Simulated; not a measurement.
Results of a calculation; reference values are marked as such.
Sc3+, configuration [He] 2s2 2p5.5 3s2 3p6 3d0.5 (fractional occupations, a model configuration). Code: a radial shooting solver on a logarithmic mesh with Libxc functionals. Model: Dirac Kohn-Sham, B86b exchange with PBE correlation, spin-unpolarised, spherical densities, point nucleus; open shells fill j = l - 1/2 first.

Normalised radial functions P(r) = r R(r) (large component), r in bohr:

```
   r/bohr * 2s1/2, o 3s1/2, + 3p3/2 (the largest magnitude, 1.78, reaches the edge; | marks zero, & curves that meet)
 0.005521                             + o *
 0.007019                             + o  *
 0.008995                             + o   *
  0.01143                             +  o    *
  0.01454                             +  o     *
  0.01848                             +   o     *
  0.02349                             |+  o       *
  0.02986                             |+   o       *
  0.03796                             | +  o       *
  0.04826                             | +  o      *
  0.06135                             |  +o     *
  0.07799                             | o + *
  0.09915                             &     +
   0.1271                     *    o  |      +
   0.1615             *         o     |       +
   0.2053      *              o       |       +
    0.261  *                  o       |     +
   0.3318   *                   o     |  +
   0.4218        *                  + o
   0.5363               *     +       |      o
   0.6817                +     *      |             o
   0.8667              +           *  |                o
    1.102              +             *|              o
    1.412                  +          *          o
    1.795                      +      *     o
    2.282                          +  * o
      2.9                            +*o
    3.687                             &
    4.687                             &
```

2s1/2: eigenvalue -523.45 eV, 1 radial node at r = 0.0988 bohr, <r> = 0.340 bohr, 90 % of the charge inside 0.529 bohr. 3s1/2: eigenvalue -89.288 eV, 2 radial nodes at r = 0.0958, 0.419 bohr, <r> = 1.04 bohr, 90 % of the charge inside 1.54 bohr. 3p3/2: eigenvalue -67.075 eV, 1 radial node at r = 0.387 bohr, <r> = 1.10 bohr, 90 % of the charge inside 1.68 bohr.

The run behind this needed 0.07 s of wall time on one thread (processor not recorded).
